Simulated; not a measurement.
Values are calculated unless marked as measured or tabulated.
The nuclear charge of the fermium ion Fm+ is varied continuously with 99 electrons held in [Rn] 5f12 7s1. Code: a radial shooting solver on a logarithmic mesh with Libxc functionals. Model: scalar-relativistic Kohn-Sham, LDA (Slater exchange, Perdew-Wang correlation), spin-polarised, spherical densities, finite nucleus; open shells are filled with parallel spins first (spin-orbit coupling, left out, can overturn this in heavy ions); Fermi nuclear charge, rms radius 5.89 fm (estimated from 0.836 A^(1/3) + 0.57 fm). By the Hellmann-Feynman theorem dE/dZ = E(electron-nucleus)/Z, the electronic potential at the nucleus (averaged over a nucleus of fixed radius). The scalar-relativistic energy here is not variational (the density holds large components alone), so the two differ by a part that grows with Z.

Z       E (hartree)  E(electron-nucleus)/Z (hartree)  HOMO  e(HOMO) (eV)  <r> HOMO (bohr)
99.5    -34224.8640                         -884.284    5f        -5.086            1.178
99.75   -34449.8627                         -888.295    5f        -8.149            1.148
100     -34675.9025                         -892.317    7s       -10.191            3.433
100.25  -34902.9864                         -896.351    7s       -12.150            3.314
100.5   -35131.1179                         -900.398    7s       -14.198            3.208
100.75  -35360.3008                         -904.458    7s       -16.332            3.113
101     -35590.5386                         -908.532    7s       -18.547            3.026

The central difference of E at Z = 100 is -906.247 hartree, to compare with the third column; the second derivative is -16.7 hartree.

Run times: 7 timed runs behind this took 0.45 to 0.47 s of wall time each (median 0.46 s), on one thread (processor not recorded).
